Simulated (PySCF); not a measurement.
**Trend along the halogens: MLi molecules**

HF with double-zeta basis sets in PySCF, for the lowest determinant that a PBE0 search found; no spin–orbit coupling. De refers to high-spin ground-configuration atoms. A positive dipole means M(−)Li(+).

```tsv
M	basis	reference	state (unpaired electrons)	Re (Å)	ωe (cm⁻¹)	De (eV)	μ (D)
F	cc-pVDZ	RHF	singlet (closed shell)	1.579	998	3.75	6.55
Br	cc-pVDZ/cc-pVDZ-PP	RHF	singlet (closed shell)	2.227	548	3.20	7.60
I	def2-SVP	RHF	singlet (closed shell)	2.419	490	2.83	7.92
At	cc-pVDZ/cc-pVDZ-PP	RHF	singlet (closed shell)	2.525	460	2.51	7.49
```

The shortest bond is that of LiF (1.579 Å), the longest that of LiAt (2.525 Å). LiF is bound most strongly (3.75 eV) and LiAt least (2.51 eV).

The rows differ in basis set, which adds steps of its own.

Down a group the atoms grow and get heavier, so bonds lengthen and wavenumbers fall; this series shows no clear exception.

Spin–orbit coupling is left out, which matters for elements this heavy, above all for dissociation energies. Where the molecule has an RHF reference, its open-shell atoms are computed with UHF. Hartree–Fock leaves out correlation, which carries a large part of most bond energies and some tenths to 1 eV of ionisation energies.
